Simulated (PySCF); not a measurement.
**Static response to an electric field**

Compound: C3H3FN2S.
Geometry (GFN2-xTB, Å), atoms numbered from 1 in this order:
```
atom  x, y, z in Å
F1    -2.1695    0.8489   -0.6970
C2    -1.6020   -0.0246    0.1990
C3    -0.1375   -0.1575   -0.0644
N4     0.7498    0.7027    0.4805
C5     1.9398    0.3964    0.0926
S6     1.9453   -0.9817   -0.9554
N7     0.3308   -1.1022   -0.8385
H8    -2.1017   -0.9882    0.0682
H9    -1.7718    0.3879    1.1976
H10    2.8258    0.9229    0.3812
```

Level: PBE0/def2-SVPD (PySCF), static field, nuclei fixed, core orbitals frozen in the response. The polarisability tensor in these axes (au):

```
x   80.65 -4.22 -5.95
y   -4.22 59.24 10.57
z   -5.95 10.57 53.96
```

Q: Diagonalise the tensor; give its mean and Δα, where Δα² is half the sum of the squared differences of the eigenvalues.

A: Principal values 45.57, 64.51 and 83.76 au; mean 64.62 au = 9.58 Å³ = 10.65 × 10⁻⁴⁰ C²·m²/J; Δα = 33.07 au (51 % of the mean).

Q: What is the dipole moment, and where does it point?

A: (2.30, -0.76, 1.13) D, 2.67 D in size, pointing from the negative to the positive side. Measured along this direction, the outermost atoms are F1 at the negative end and H10 at the positive end.

Q: What would n − 1 = 2πNα be for an ideal gas of these molecules at 350 K and 1 atm, electronic part alone?

A: N = p/kT = 2.0968 × 10¹⁹ cm⁻³, so n − 1 = 2π × N × 9.58 × 10⁻²⁴ cm³ = 1262 × 10⁻⁶ at long wavelengths.

Q: What depolarisation ratio follows for Rayleigh scattering of linearly polarised light, taking the static tensor?

A: ρ = 3Δα²/(45ᾱ² + 4Δα²) = 3281.6/(187886 + 4375.5) = 0.0171.

Q: How large is μ²/3kT at 273 K beside α?

A: In Gaussian units μ²/3kT = 63.23 Å³ against 9.58 Å³, a ratio of 6.60; the Debye molar polarisation (4π/3)N_A(α + μ²/3kT) is 183.7 cm³/mol, leaving out the vibrational part.

Q: Directions of the eigenvectors, and the extent of the frame along each?

A: Largest value along (0.92, -0.28, -0.28), where the nuclei span 4.40 Å; middle along (0.39, 0.75, 0.53), 3.53 Å; least along (0.06, -0.60, 0.80), 1.81 Å. The response follows the extents in order.

Isolated species at its GFN2-xTB geometry (one conformer only).

These values come from a run that also computed excited states. Time: 13 s wall; peak memory 0.68 GiB. Hardware: one thread, Intel Xeon 6975P-C (x86_64), no GPU, shared host.
